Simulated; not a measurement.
`CO[SiH2]C#N` + `O[SiH3]` → `CO[SiH2]O[SiH3]` + `C#N` at 600 K and 1 bar (ligand exchange at the Si–C bond).

Program: an electronic-structure code. Geometries: PBE0-D4/def2-TZVP. ΔE: electronic, gas phase. CCSD(T)/CBS adds triple-zeta CCSD(T) − MP2 to the extrapolated MP2 energy (def2 sets, frozen cores). This one scheme is used for every species. Each species was taken in one conformer, which may not be the lowest.

| species | CCSD(T)/CBS energy (Eh) | H − E (kJ/mol) | S (J/(mol·K)) |
| --- | --- | --- | --- |
| `CO[SiH2]C#N` | -498.08666 | 237.9 | 431.7 |
| `O[SiH3]` | -366.69042 | 135.7 | 307.9 |
| `CO[SiH2]O[SiH3]` | -771.48835 | 310.1 | 506.2 |
| `C#N` | -93.32098 | 64.3 | 228.4 |

H − E and S are ideal-gas, rigid-rotor, harmonic terms from PBE0-D4/def2-TZVP, for one conformer and one mirror image of each species. 1 Eh = 2625.50 kJ/mol, R = 8.31446 J/(mol·K).

Task: By hand: ΔE, ΔH, ΔS and ΔG.

Result: ΔE = (-771.48835) + (-93.32098) − (-498.08666) − (-366.69042) = -0.03225 Eh = -84.7 kJ/mol. Δ(H − E) = 310.1 + 64.3 − 237.9 − 135.7 = 0.8, so ΔH = -83.9 kJ/mol. ΔS = 506.2 + 228.4 − 431.7 − 307.9 = -5.0 J/(mol·K). ΔG = -83.9 − 600 × (-5.0)/1000 = -80.9 kJ/mol.

Task: By hand: the equilibrium constant, and the temperature at which ΔG would vanish if ΔH and ΔS stayed fixed.

Result: log₁₀ K = −ΔG/(RT ln 10) = 7.0. ΔG = 0 at ΔH/ΔS = 16780 K, far beyond where these terms or the molecules hold.

The number of gas molecules stays the same, so ΔS is small and ΔH decides. A doubt of 5 kJ/mol in ΔE shifts log₁₀ K by 0.4 here. Other conformers and mirror images would add mixing entropy, several J/(mol·K) or more a flexible species. Modes under 60 cm⁻¹, often nearly free rotors, make the harmonic entropy too high. These are equilibria of isolated gas molecules and say nothing of rates. Largest T1 diagnostic: 0.014 (customary marks: 0.02 for closed shells, 0.045 for open ones).

Wall times of runs on species here (3 to 13 atoms): PBE0-D4/def2-TZVP relaxation (4 runs), 1.3 s to 2.4 min each; PBE0-D4/def2-TZVP vibrational analysis (4 runs), 3.6 s to 3.3 min each. They ran on 2 to 4 threads of Arm Neoverse N1 or Arm Neoverse V1 (where recorded). Some hosts were shared, and the program was a development build.
